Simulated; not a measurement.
Reaction (isomerisation): `FC1=CO[SiH2]C1` → `C/C(F)=C1\O[SiH2]1`

Calculated with an electronic-structure code (gas phase, PBE0-D4/def2-TZVP geometries, no zero-point term in ΔE). CCSD(T)/CBS is the MP2 limit (def2-TZVPP, def2-QZVPP) plus CCSD(T) − MP2 in def2-TZVPP, frozen cores. DFT in def2-TZVPP.

```
             species  r2SCAN-D4 energy (Eh)
    `FC1=CO[SiH2]C1`             -581.85145
`C/C(F)=C1\O[SiH2]1`             -581.79690
```

**Question.** Work out ΔE.

**Answer.** ΔE = (-581.79690) − (-581.85145) = 0.05455 Eh = +143.2 kJ/mol. CCSD(T)/CBS gives +154.9 kJ/mol.

Largest T1 diagnostic among the species: 0.014.

From PBE to PBE0 (25 % exact exchange), in def2-TZVPP and without D4, ΔE moves by +17.2 kJ/mol. In def2-TZVPP, CCSD(T) changes the Hartree–Fock value by −17.5 kJ/mol (the triples alone add −4.2 kJ/mol) and MP2 changes it by −18.2 kJ/mol. The D4 term adds +4.9 kJ/mol with B3LYP and +2.3 kJ/mol with PBE0; it sums over pairs of atoms, weighted by their polarisabilities, and B3LYP, whose exchange is more repulsive, gets the larger term.

B3LYP here is the variant with VWN-RPA as its local correlation; programs differ in this.

Wall times of runs on species here (11 atoms): PBE0-D4/def2-TZVPP single point (2 runs), 2.6 to 3.2 s each; CCSD(T)/def2-TZVPP single point (2 runs), 3.4 to 3.9 min each. They ran on 4 threads of Arm Neoverse V1 or Arm Neoverse V2. The hosts were shared with other jobs. The program was a development build.
